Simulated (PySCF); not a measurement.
**Vertical excitation energies**

Compound: Cu(CO)(NH2), CH2CuNO (singlet state).
SMILES: `[NH2][Cu]<-[C-]#[O+]`

Computed with PySCF 2.14.0, density-fitted response routines, TDDFT wB97X-D/def2-SVPD, vertical, gas phase, core orbitals frozen in the response. Geometry: PBE0-D3(BJ)/def2-SVP; no solvent, vibrations or thermal averaging.

```json
{"state": "S1", "E (eV)": "2.95", "E (kJ/mol)": "285", "λ (nm)": "420.3", "f": "0.0000", "symmetry": "–", "main configurations (H = HOMO, L = LUMO)": "H→L (96%)"}
{"state": "S2", "E (eV)": "3.80", "E (kJ/mol)": "366", "λ (nm)": "326.5", "f": "0.147", "symmetry": "A1", "main configurations (H = HOMO, L = LUMO)": "H→L+1 (91%)"}
{"state": "S3", "E (eV)": "4.23", "E (kJ/mol)": "408", "λ (nm)": "293.2", "f": "0.030", "symmetry": "B1 or B2", "main configurations (H = HOMO, L = LUMO)": "H-1→L (95%)"}
{"state": "S4", "E (eV)": "4.27", "E (kJ/mol)": "412", "λ (nm)": "290.6", "f": "0.015", "symmetry": "B1 or B2", "main configurations (H = HOMO, L = LUMO)": "H-1→L+1 (95%)"}
{"state": "S5", "E (eV)": "4.99", "E (kJ/mol)": "482", "λ (nm)": "248.2", "f": "0.087", "symmetry": "B1 or B2", "main configurations (H = HOMO, L = LUMO)": "H→L+2 (67%), H→L+3 (18%), H-2→L (10%)"}
{"state": "S6", "E (eV)": "5.02", "E (kJ/mol)": "484", "λ (nm)": "246.9", "f": "0.0007", "symmetry": "–", "main configurations (H = HOMO, L = LUMO)": "H-3→L (70%), H-2→L+1 (29%)"}
{"state": "S7", "E (eV)": "5.02", "E (kJ/mol)": "485", "λ (nm)": "246.8", "f": "0.017", "symmetry": "B1 or B2", "main configurations (H = HOMO, L = LUMO)": "H-2→L (60%), H-3→L+1 (27%), H→L+2 (9%)"}
{"state": "S8", "E (eV)": "5.23", "E (kJ/mol)": "504", "λ (nm)": "237.1", "f": "0.0000", "symmetry": "–", "main configurations (H = HOMO, L = LUMO)": "H-4→L+1 (94%)"}
{"state": "S9", "E (eV)": "5.25", "E (kJ/mol)": "507", "λ (nm)": "236.0", "f": "0.0030", "symmetry": "B1 or B2", "main configurations (H = HOMO, L = LUMO)": "H-2→L+1 (70%), H-3→L (29%)"}
{"state": "S10", "E (eV)": "5.26", "E (kJ/mol)": "507", "λ (nm)": "235.8", "f": "0.0050", "symmetry": "B1 or B2", "main configurations (H = HOMO, L = LUMO)": "H-3→L+1 (70%), H-2→L (29%)"}
{"state": "S11", "E (eV)": "5.60", "E (kJ/mol)": "540", "λ (nm)": "221.5", "f": "0.097", "symmetry": "A1", "main configurations (H = HOMO, L = LUMO)": "H-4→L (61%), H-5→L+1 (28%)"}
{"state": "S12", "E (eV)": "5.61", "E (kJ/mol)": "541", "λ (nm)": "221.0", "f": "0.0000", "symmetry": "–", "main configurations (H = HOMO, L = LUMO)": "H-5→L (79%), H→L+4 (12%)"}
{"state": "S13", "E (eV)": "6.15", "E (kJ/mol)": "594", "λ (nm)": "201.6", "f": "0.0000", "symmetry": "–", "main configurations (H = HOMO, L = LUMO)": "H→L+4 (83%), H-5→L (12%)"}
{"state": "S14", "E (eV)": "6.37", "E (kJ/mol)": "614", "λ (nm)": "194.8", "f": "0.0000", "symmetry": "–", "main configurations (H = HOMO, L = LUMO)": "H→L+3 (67%), H→L+2 (20%), H→L+6 (9%)"}
{"state": "S15", "E (eV)": "6.55", "E (kJ/mol)": "632", "λ (nm)": "189.2", "f": "0.0000", "symmetry": "–", "main configurations (H = HOMO, L = LUMO)": "H→L+5 (95%)"}
```

Triplets (Tamm–Dancoff): T1 2.77 eV, H→L+1 (94%); T2 2.90 eV, H→L (95%); T3 3.95 eV, H-1→L (93%); T4 4.01 eV, H-1→L+1 (93%).

The lowest singlet lies at 2.95 eV (420 nm, visible) and is dark (f under 0.0005); its leading configuration is HOMO→LUMO (96%). The strongest level in the table is S2 at 3.80 eV (327 nm, f = 0.147). S6/S7 and S9/S10 lie within about 0.01 eV of each other in each set. For S1 the Löwdin share of copper is 14% in HOMO and 23% in LUMO; for S2 the Löwdin share of copper is 14% in HOMO and 19% in LUMO+1. Orbital energies (eV): HOMO-3 -11.18, HOMO-2 -11.18, HOMO-1 -9.77, HOMO -7.66, LUMO -0.40, LUMO+1 -0.21, LUMO+2 1.72. The oscillator strengths of these states sum to 0.402; summed over the whole spectrum of an exact calculation they would give the number of electrons, 52 (Thomas–Reiche–Kuhn). Of the 15 states listed, 6 reach f = 0.01 and 6 stay under 0.0005. S1 lies in the visible range (380 to 750 nm), at 420 nm, dark in the vertical dipole picture (f under 0.0005); light of that wavelength is violet, and its complementary colour is yellow-green; a Tamm–Dancoff triplet lies at 448 nm, without intensity as long as spin–orbit coupling is left out. Symmetry labels in C2v follow from the direction of the transition dipole and are given only for states with f of 0.002 or more; B1 and B2 swap with the choice of axes. Singlets were solved by full linear response, triplets in the Tamm–Dancoff approximation.

Timing: the TDDFT wB97X-D/def2-SVPD run behind this (6 atoms in its input) took 7.4 s of wall time on one thread (processor not recorded).
